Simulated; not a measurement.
Be(CN)2 (BeC2N2). The state is a singlet with charge 0. Geometry B3LYP-D4/def2-TZVP, basis def2-TZVP.

```xyz
5

Be    0.0030   -0.0082   -0.0005
C     0.0384    0.1099   -1.6393
N     0.0572    0.1973   -2.7902
C    -0.0350   -0.1149    1.6391
N    -0.0636   -0.1841    2.7909
```

```csv
run,HOMO (eV),LUMO (eV)
A,-9.48,-3.47
B,-13.52,0.25
C,-10.73,-2.72
D,-8.99,-3.63
E,-12.99,-0.78
F,-10.54,-2.88
```

Task: The runs used BLYP, HF, PBE0, r2SCAN, r2SCAN0, ωB97X-V. Estimate which is which.

Result: A r2SCAN (0 % exact exchange); B HF (100 % exact exchange); C r2SCAN0 (25 % exact exchange); D BLYP (0 % exact exchange); E ωB97X-V (range-separated); F PBE0 (25 % exact exchange). Exact exchange lowers occupied and raises empty levels; among semilocal functionals meta-GGAs tend to open the gap a little, and such runs are hard to tell apart. The gap grows from 5.35 eV (BLYP) to 13.77 eV (HF).

Run times: 6 timed runs behind this (inputs of 5 atoms) took 0.4 to 2.3 s of wall time each (median 1.1 s), on 4 threads of Arm Neoverse V1. For example: wB97X-V/def2-TZVP single point, 2.3 s. The hosts were shared, and the program was a development build.
